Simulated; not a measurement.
All-electron atom: Pd II in [Ar] 3d10 4s2 4p5.75 4d9 5p0.25 (fractional occupations, a model configuration).

All-electron calculation, Dirac Kohn-Sham, PBE, spin-unpolarised, spherical densities, finite nucleus; open shells are shared between the two j in proportion to 2j + 1; Fermi nuclear charge, rms radius 4.5318 fm. Program: a radial shooting solver on a logarithmic mesh with Libxc functionals.

Energy parts (eV):
| part | energy |
|---|---|
| total | -137308.275 |
| kinetic | 143413.472 |
| electron-nucleus | -332259.721 |
| Hartree | 55450.664 |
| exchange-correlation | -3912.690 |

Orbitals (lengths in bohr, moments of r in powers of bohr; <r^-3> diverges for s and p1/2; r(max) is where P^2 peaks):
orbital       occ.  eigenvalue (eV)  <r^-3>   r(max)
1s1/2            2        -24165.37       -  0.02065
2s1/2            2        -3538.829       -   0.1169
2p1/2            2        -3283.506       -  0.09051
2p3/2            4        -3124.098    3252  0.09468
3s1/2            2        -649.0785       -   0.3420
3p1/2            2        -548.2891       -   0.3285
3p3/2            4        -520.5041   576.0   0.3383
3d3/2            4        -342.0478   87.72   0.2807
3d5/2            6        -336.5080   82.80   0.2836
4s1/2            2         -98.4139       -   0.8510
4p1/2      1.91667         -67.2317       -   0.8922
4p3/2      3.83333         -62.7528   92.78   0.9171
4d3/2          3.6         -16.3078   8.083    1.077
4d5/2          5.4         -15.8134   7.518    1.088
5p1/2    0.0833333          -6.9324       -    3.027
5p3/2     0.166667          -6.6780   5.265    3.132

The highest occupied level is 5p3/2 at -6.678 eV. The electron density at the nucleus is 1.328e+05 e/bohr^3.

Timing: the run behind this took 0.17 s of wall time on one thread of Arm Neoverse N1. The host was shared with other jobs, which can slow a run.
